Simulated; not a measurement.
Born–Oppenheimer molecular dynamics of CH11NOSi (15 atoms, charge 0, multiplicity 1). It starts from a rough guess of a transition structure, not a stationary point.

Method: UKS B3LYP-D4/6-31G.

| Quantity | Value |
| --- | --- |
| ensemble | NVE (velocity Verlet) |
| time step | 0.5 fs |
| steps asked | 150 |
| starting velocities drawn for | 1000 K |
| seed | 841501 |

Frames 0.5 fs apart, positions in Å, forces in eV/Å.

Velocities at 15.0 fs (Å/ps):

```
Si 4.47 -5.19 0.22
C 10.39 12.70 -10.83
H -29.41 37.77 17.83
H 16.93 -8.46 -34.62
H 28.99 -23.60 25.88
H 56.35 2.61 -6.89
O -3.98 0.77 0.40
H -94.74 -5.94 32.79
N -4.76 -2.98 6.22
H -18.94 36.07 11.75
H -27.89 29.84 -13.99
H -0.12 -19.71 -0.41
H -31.70 -21.99 10.76
H 10.26 27.49 7.14
H -28.88 -31.52 -20.08
```

```xyz
15
Properties=species:S:1:pos:R:3:forces:R:3 time_fs=15.0 energy_less_start_eV=-0.184 T=1104
Si 0.354 0.927 -0.926 1.78 -0.90 -1.18
C 1.543 -0.512 -0.094 0.87 -0.49 -2.07
H -0.089 0.136 -2.159 -0.23 0.10 0.26
H 0.018 1.708 0.258 0.79 0.75 1.53
H 1.085 2.047 -1.585 0.52 0.28 -0.53
H -1.672 0.280 0.458 0.32 0.45 -1.44
O -1.692 0.927 -0.455 -2.01 1.15 0.68
H -0.156 -0.950 0.988 5.82 0.69 -0.42
N -1.070 -0.951 1.075 -5.73 -1.20 1.59
H 1.366 -0.357 0.932 0.88 0.38 1.77
H 0.973 -1.421 -0.330 0.40 -0.27 -0.38
H 2.663 -0.758 -0.349 -2.14 0.99 0.43
H -1.840 1.930 -0.283 -0.05 -2.10 -0.07
H -1.331 -1.776 0.495 -0.78 0.64 1.00
H -1.261 -1.004 2.100 -0.45 -0.47 -1.18
15
Properties=species:S:1:pos:R:3:forces:R:3 time_fs=15.5 energy_less_start_eV=0.030 T=985
Si 0.356 0.924 -0.926 1.91 -0.83 -1.32
C 1.548 -0.505 -0.100 0.47 -0.52 -1.38
H -0.104 0.155 -2.149 -0.23 -0.02 0.13
H 0.028 1.704 0.242 0.68 0.85 1.76
H 1.100 2.035 -1.573 0.57 0.36 -0.61
H -1.644 0.282 0.453 0.09 0.43 -1.35
O -1.694 0.927 -0.455 -1.93 0.82 0.68
H -0.196 -0.952 1.003 9.44 0.77 -0.67
N -1.073 -0.953 1.079 -8.84 -0.92 1.77
H 1.357 -0.339 0.940 0.99 0.21 1.10
H 0.959 -1.407 -0.337 0.49 -0.24 -0.29
H 2.660 -0.767 -0.349 -2.04 1.02 0.40
H -1.856 1.916 -0.278 -0.04 -1.75 -0.04
H -1.327 -1.762 0.500 -1.00 0.21 0.62
H -1.276 -1.020 2.089 -0.55 -0.39 -0.79
15
Properties=species:S:1:pos:R:3:forces:R:3 time_fs=16.0 energy_less_start_eV=0.104 T=946
Si 0.359 0.921 -0.926 2.04 -0.71 -1.41
C 1.553 -0.499 -0.106 -0.03 -0.50 -0.66
H -0.119 0.174 -2.140 -0.24 -0.13 -0.02
H 0.039 1.703 0.231 0.58 0.92 1.91
H 1.117 2.025 -1.562 0.60 0.41 -0.68
H -1.615 0.285 0.444 -0.15 0.39 -1.23
O -1.696 0.928 -0.455 -1.79 0.34 0.61
H -0.214 -0.952 1.018 11.02 0.79 -0.66
N -1.078 -0.955 1.082 -9.97 -0.50 1.67
H 1.351 -0.320 0.951 1.11 0.03 0.42
H 0.947 -1.393 -0.345 0.58 -0.21 -0.19
H 2.652 -0.773 -0.348 -1.82 1.01 0.35
H -1.872 1.899 -0.273 -0.07 -1.22 0.02
H -1.325 -1.747 0.506 -1.20 -0.30 0.15
H -1.292 -1.038 2.076 -0.67 -0.32 -0.29
15
Properties=species:S:1:pos:R:3:forces:R:3 time_fs=16.5 energy_less_start_eV=-0.085 T=1053
Si 0.361 0.919 -0.926 2.16 -0.51 -1.43
C 1.559 -0.493 -0.112 -0.61 -0.45 0.01
H -0.135 0.192 -2.130 -0.25 -0.25 -0.16
H 0.051 1.704 0.224 0.49 0.94 1.98
H 1.134 2.015 -1.553 0.60 0.43 -0.72
H -1.587 0.289 0.433 -0.38 0.33 -1.06
O -1.699 0.929 -0.454 -1.59 -0.26 0.47
H -0.205 -0.951 1.030 9.51 0.73 -0.41
N -1.084 -0.957 1.086 -8.10 0.03 1.30
H 1.348 -0.301 0.963 1.23 -0.13 -0.22
H 0.936 -1.379 -0.354 0.67 -0.18 -0.09
H 2.641 -0.777 -0.346 -1.46 0.97 0.26
H -1.888 1.878 -0.268 -0.15 -0.54 0.12
H -1.326 -1.732 0.512 -1.34 -0.84 -0.35
H -1.310 -1.056 2.062 -0.78 -0.27 0.29
15
Properties=species:S:1:pos:R:3:forces:R:3 time_fs=17.0 energy_less_start_eV=-0.393 T=1227
Si 0.364 0.916 -0.926 2.26 -0.23 -1.38
C 1.564 -0.487 -0.118 -1.26 -0.37 0.59
H -0.152 0.210 -2.121 -0.25 -0.35 -0.30
H 0.065 1.707 0.222 0.42 0.91 1.96
H 1.154 2.007 -1.545 0.58 0.42 -0.73
H -1.559 0.293 0.419 -0.61 0.25 -0.85
O -1.702 0.929 -0.454 -1.32 -0.96 0.26
H -0.174 -0.947 1.042 5.97 0.57 -0.07
N -1.091 -0.958 1.090 -4.33 0.61 0.83
H 1.347 -0.282 0.974 1.32 -0.28 -0.75
H 0.926 -1.366 -0.363 0.75 -0.16 0.00
H 2.625 -0.778 -0.343 -0.97 0.88 0.14
H -1.905 1.856 -0.262 -0.29 0.26 0.27
H -1.331 -1.720 0.518 -1.40 -1.33 -0.84
H -1.330 -1.074 2.048 -0.87 -0.24 0.88
15
Properties=species:S:1:pos:R:3:forces:R:3 time_fs=17.5 energy_less_start_eV=-0.594 T=1345
Si 0.367 0.913 -0.927 2.35 0.12 -1.27
C 1.569 -0.481 -0.124 -1.98 -0.24 1.07
H -0.169 0.228 -2.113 -0.25 -0.45 -0.42
H 0.079 1.713 0.225 0.36 0.82 1.84
H 1.175 1.999 -1.540 0.54 0.37 -0.73
H -1.533 0.298 0.403 -0.81 0.15 -0.61
O -1.705 0.930 -0.453 -1.02 -1.65 -0.02
H -0.128 -0.943 1.054 2.24 0.34 0.20
N -1.100 -0.960 1.094 -0.54 1.12 0.42
H 1.350 -0.264 0.983 1.38 -0.40 -1.16
H 0.919 -1.353 -0.372 0.81 -0.15 0.09
H 2.608 -0.777 -0.340 -0.34 0.75 -0.01
H -1.922 1.835 -0.256 -0.46 1.09 0.43
H -1.338 -1.711 0.522 -1.36 -1.67 -1.21
H -1.351 -1.093 2.037 -0.91 -0.21 1.38
15
Properties=species:S:1:pos:R:3:forces:R:3 time_fs=18.0 energy_less_start_eV=-0.616 T=1361
Si 0.370 0.910 -0.927 2.43 0.53 -1.12
C 1.573 -0.475 -0.129 -2.75 -0.08 1.46
H -0.187 0.244 -2.106 -0.24 -0.52 -0.52
H 0.095 1.720 0.232 0.32 0.69 1.64
H 1.196 1.992 -1.536 0.46 0.31 -0.70
H -1.509 0.304 0.386 -0.98 0.04 -0.33
O -1.708 0.930 -0.453 -0.72 -2.19 -0.33
H -0.077 -0.937 1.066 -0.63 0.08 0.36
N -1.108 -0.962 1.099 2.21 1.40 0.13
H 1.356 -0.247 0.990 1.39 -0.49 -1.45
H 0.913 -1.341 -0.380 0.85 -0.16 0.16
H 2.589 -0.775 -0.337 0.40 0.57 -0.19
H -1.940 1.816 -0.249 -0.64 1.79 0.59
H -1.349 -1.706 0.523 -1.21 -1.77 -1.40
H -1.375 -1.113 2.029 -0.89 -0.18 1.68
15
Properties=species:S:1:pos:R:3:forces:R:3 time_fs=18.5 energy_less_start_eV=-0.515 T=1304
Si 0.374 0.907 -0.928 2.50 0.96 -0.94
C 1.577 -0.469 -0.135 -3.52 0.10 1.76
H -0.206 0.259 -2.099 -0.23 -0.57 -0.59
H 0.111 1.729 0.243 0.29 0.51 1.37
H 1.220 1.986 -1.533 0.37 0.22 -0.66
H -1.487 0.310 0.368 -1.11 -0.10 -0.02
O -1.712 0.930 -0.452 -0.49 -2.43 -0.63
H -0.028 -0.931 1.079 -2.52 -0.16 0.44
N -1.116 -0.963 1.103 3.81 1.37 -0.03
H 1.365 -0.231 0.993 1.36 -0.56 -1.62
H 0.910 -1.329 -0.388 0.87 -0.19 0.23
H 2.572 -0.771 -0.334 1.19 0.36 -0.37
H -1.960 1.802 -0.240 -0.77 2.20 0.71
H -1.363 -1.705 0.520 -0.97 -1.60 -1.37
H -1.401 -1.133 2.025 -0.78 -0.12 1.71
15
Properties=species:S:1:pos:R:3:forces:R:3 time_fs=19.0 energy_less_start_eV=-0.371 T=1221
Si 0.378 0.905 -0.929 2.55 1.41 -0.76
C 1.581 -0.464 -0.140 -4.18 0.27 1.97
H -0.225 0.272 -2.095 -0.19 -0.60 -0.62
H 0.128 1.739 0.257 0.26 0.32 1.07
H 1.244 1.981 -1.532 0.25 0.11 -0.61
H -1.468 0.315 0.349 -1.21 -0.24 0.31
O -1.715 0.929 -0.452 -0.38 -2.25 -0.88
H 0.015 -0.926 1.093 -3.66 -0.37 0.46
N -1.123 -0.964 1.107 4.50 1.04 -0.08
H 1.378 -0.216 0.992 1.29 -0.61 -1.70
H 0.908 -1.317 -0.396 0.85 -0.24 0.30
H 2.557 -0.767 -0.333 1.94 0.15 -0.55
H -1.982 1.793 -0.230 -0.80 2.21 0.75
H -1.379 -1.708 0.515 -0.65 -1.20 -1.13
H -1.429 -1.154 2.025 -0.59 -0.01 1.47
15
Properties=species:S:1:pos:R:3:forces:R:3 time_fs=19.5 energy_less_start_eV=-0.238 T=1143
Si 0.381 0.902 -0.929 2.60 1.84 -0.61
C 1.583 -0.458 -0.144 -4.61 0.40 2.08
H -0.244 0.284 -2.091 -0.14 -0.61 -0.61
H 0.146 1.750 0.274 0.23 0.12 0.74
H 1.268 1.976 -1.533 0.13 0.01 -0.55
H -1.452 0.320 0.332 -1.27 -0.38 0.63
O -1.719 0.929 -0.452 -0.43 -1.67 -1.05
H 0.050 -0.922 1.108 -4.30 -0.54 0.45
N -1.130 -0.965 1.112 4.60 0.50 -0.02
H 1.393 -0.203 0.987 1.18 -0.64 -1.68
H 0.909 -1.306 -0.403 0.81 -0.32 0.35
H 2.547 -0.762 -0.332 2.50 -0.01 -0.70
H -2.006 1.789 -0.217 -0.69 1.82 0.70
H -1.397 -1.714 0.506 -0.30 -0.67 -0.76
H -1.459 -1.174 2.029 -0.33 0.13 1.02
15
Properties=species:S:1:pos:R:3:forces:R:3 time_fs=20.0 energy_less_start_eV=-0.138 T=1084
Si 0.386 0.900 -0.930 2.63 2.24 -0.49
C 1.585 -0.452 -0.149 -4.69 0.44 2.07
H -0.264 0.295 -2.090 -0.08 -0.59 -0.56
H 0.164 1.761 0.293 0.20 -0.07 0.43
H 1.293 1.971 -1.535 -0.01 -0.10 -0.49
H -1.438 0.324 0.316 -1.29 -0.50 0.94
O -1.722 0.928 -0.451 -0.62 -0.81 -1.13
H 0.074 -0.919 1.124 -4.64 -0.66 0.41
N -1.135 -0.966 1.116 4.36 -0.14 0.12
H 1.412 -0.192 0.978 1.05 -0.65 -1.57
H 0.912 -1.296 -0.409 0.75 -0.41 0.40
H 2.543 -0.757 -0.334 2.77 -0.09 -0.81
H -2.031 1.790 -0.204 -0.46 1.14 0.56
H -1.415 -1.721 0.496 0.06 -0.10 -0.33
H -1.489 -1.194 2.035 -0.02 0.31 0.47
15
Properties=species:S:1:pos:R:3:forces:R:3 time_fs=20.5 energy_less_start_eV=-0.077 T=1047
Si 0.390 0.897 -0.931 2.63 2.59 -0.42
C 1.585 -0.446 -0.152 -4.36 0.36 1.92
H -0.284 0.304 -2.089 0.01 -0.55 -0.49
H 0.182 1.772 0.313 0.16 -0.24 0.13
H 1.318 1.965 -1.538 -0.14 -0.19 -0.42
H -1.428 0.327 0.302 -1.30 -0.60 1.21
O -1.726 0.926 -0.452 -0.89 0.13 -1.13
H 0.088 -0.917 1.141 -4.81 -0.76 0.35
N -1.141 -0.967 1.120 3.95 -0.78 0.29
H 1.433 -0.182 0.966 0.89 -0.63 -1.37
H 0.916 -1.287 -0.414 0.67 -0.53 0.45
H 2.545 -0.752 -0.337 2.67 -0.05 -0.85
H -2.057 1.793 -0.189 -0.16 0.35 0.37
H -1.433 -1.729 0.485 0.38 0.42 0.09
H -1.519 -1.214 2.042 0.31 0.49 -0.10
```

Of the whole run (75 fs, mean temperature of the second half 1738 K): The conserved energy stayed within 0.97 meV per atom of its start (net change -0.66 meV per atom), so the integration is sound. The system heated up, since it started high on the potential surface and ran downhill. A run of 0.075 ps of so small a system gives no equilibrium averages. The orbitals stay closed-shell, which can raise the energy where a bond breaks towards radicals; this wasn't checked here. Limits of this set-up: no polarisation functions.

Time of the run: 14 min on 1 thread of Arm Neoverse V1, on a shared host, peak memory 0.2 GiB.
